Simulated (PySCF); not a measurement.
Compound: C₄H₆F₃S (doublet state).
Structure used (GFN2-xTB), in Å, numbered top down from 1:
```
atom  x, y, z in Å
C1    -0.6036   -1.5304   -0.5195
C2    -0.7469   -0.5436    0.5069
S3     0.9753   -0.2652    1.3518
C4     1.9330    0.5221    0.0316
C5    -1.2844    0.7922    0.0259
F6    -2.6028    0.7045   -0.2235
F7    -0.7182    1.2151   -1.1137
F8    -1.1344    1.7793    0.9157
H9    -0.5433   -2.5661   -0.2508
H10   -0.3505   -1.2430   -1.5226
H11   -1.3293   -0.8678    1.3704
H12    1.6154    1.5523   -0.0984
H13    2.9675    0.4905    0.3584
H14    1.8214   -0.0404   -0.8891
```

The hyperfine couplings belong to this conformer and change with its torsions.

Identity: `[CH2][C@@H](SC)C(F)(F)F` [radical].

Computed, not measured: PySCF, UKS B3LYP, pcH-1 on C F H S, non-relativistic, mean-field spin-orbit, GIAO. Geometry: GFN2-xTB, one conformer, isolated molecule. The geometry wasn't refined by DFT: couplings that depend on bond lengths, twists or pyramidal angles can differ widely from those at the functional's own minimum. The SCF solution wasn't tested for stability.

Task: Break the g tensor into its mass correction, gauge correction and orbital-Zeeman/spin–orbit terms.

Result: 
```
                    Δg (ppm)     1     2     3
relativistic mass correction  -167  -167  -167
            gauge correction     4    12    19
   orbital Zeeman/spin–orbit  -259  1213  2103
                       total  -422  1058  1955
```

So g = 2.00190, 2.00338, 2.00427 and g_iso = 2.00318; the tensor is rhombic: the two nearest values differ by 38 % of g3 − g1. 

Task: At 94.356 GHz, how far is the centre of the isotropic spectrum from where a free electron (g = 2.002319) resonates?

Result: B = hν/(g μB) with μB/h = 13.99624 MHz/mT gives 3366.86 mT for the free electron and 3365.41 mT at g_iso, 1.45 mT lower.

Task: How much does each term add to the isotropic shift?

Result: The orbital-Zeeman/spin–orbit term 1019, the mass correction -167 and the gauge correction 12 ppm, for a total of 864 ppm. The orbital-Zeeman/spin–orbit term is the largest in size. The mass correction is the same along every axis, so the anisotropy comes from the other two: their spans along these axes are 16 (gauge) and 2362 ppm (orbital Zeeman/spin–orbit).

Task: In a frozen sample, at which fields do the three g values resonate at 9.5, 34, 94 and 263 GHz (hyperfine left aside), and which band first spreads them over more than twice a line width of 0.5 mT?

Result: 
```tsv
band	GHz	B(g3) mT	B(g2) mT	B(g1) mT	spread mT
X	9.5	338.65	338.80	339.06	0.40
Q	34.0	1212.02	1212.56	1213.46	1.44
W	94.0	3350.88	3352.38	3354.86	3.98
J	263.0	9375.34	9379.54	9386.47	11.14
```

The spread grows in proportion to the frequency. Q band is the first where it exceeds 1.0 mT.

Largest spin populations (Mulliken): C1 (+0.95), S3 (+0.20) and C2 (-0.10). The positive populations add up to 1.19 and the negative ones to -0.19, together 2S = 1. The angles at C1 add up to 358.8°, so it is planar; its axial dipolar tensor and the negative couplings of its protons fit spin in a p orbital normal to that plane.

The HOMO–LUMO gaps are 6.32 eV among the α and 3.90 eV among the β orbitals.

Cost: the PySCF run behind this (14 atoms in its input) took 89 s (wall time) on one thread of Arm Neoverse V2, with a peak memory of 1 GiB. The host was shared with other jobs, which can slow a run.
